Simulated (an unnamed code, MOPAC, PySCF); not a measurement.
adamantane-like cage (HSi)3(phenylSi)O6, neutral singlet in the gas phase. 

Z-matrix (Å, degrees):
```
Si
O 1 1.6812
Si 2 1.6744 1 117.35
O 3 1.6761 2 105.62 1 -56.30
O 3 1.6767 2 105.50 1 55.06
Si 5 1.6771 3 117.12 2 -55.97
O 6 1.6739 5 105.49 3 55.87
O 6 1.6764 7 105.61 1 56.44
Si 8 1.6776 6 116.69 7 -55.46
O 9 1.6720 8 105.55 6 55.06
H 9 1.4644 10 113.48 1 179.87
H 6 1.4644 7 113.27 1 -179.18
H 3 1.4644 2 113.21 1 179.34
C 1 1.8322 2 112.87 3 -178.77
C 14 1.4063 1 120.34 2 -23.25
H 15 1.0928 14 119.69 1 0.77
C 15 1.3963 16 119.87 14 -179.58
H 17 1.0926 15 119.95 16 -0.41
C 17 1.3980 18 120.09 15 -179.74
H 19 1.0929 17 119.94 18 -0.15
C 19 1.3984 20 119.92 17 -179.67
H 21 1.0926 19 120.09 20 0.13
C 21 1.3958 22 119.96 19 -179.74
H 23 1.0930 21 119.67 22 0.43
```
Charge 0, spin multiplicity 1.

All levels are single points at this geometry (B3LYP-D3(BJ)/def2-SVP); Pople sets use spherical d functions. Orbital energies aren't observables, and empty levels follow the basis.

| level | HOMO (eV) | LUMO (eV) | gap (eV) | dipole (D) | vertical IE, Delta-SCF (eV) |
|---|---|---|---|---|---|
| B3LYP-D3(BJ)/def2-SVP in the unnamed code | -7.33 | -1.10 | 6.23 | 1.66 | – |
| CAM-B3LYP-D3(BJ)/def2-SVP in the unnamed code | -8.77 | 0.19 | 8.95 | 1.61 | – |
| PBE-D3(BJ)/def2-SVP in the unnamed code | -6.60 | -1.85 | 4.75 | 1.72 | – |
| HF/STO-3G in PySCF | -7.69 | 6.70 | 14.39 | 0.60 | – |
| AM1 in MOPAC | -9.63 | 0.13 | 9.75 | 0.72 | – |
| PM3 in MOPAC | -8.79 | 0.77 | 9.56 | 0.65 | – |
| PM6 in MOPAC | -9.57 | -0.23 | 9.34 | 0.91 | – |
| PM7 in MOPAC | -9.87 | -0.96 | 8.91 | 1.18 | – |

The unnamed code is a program for electronic structure.
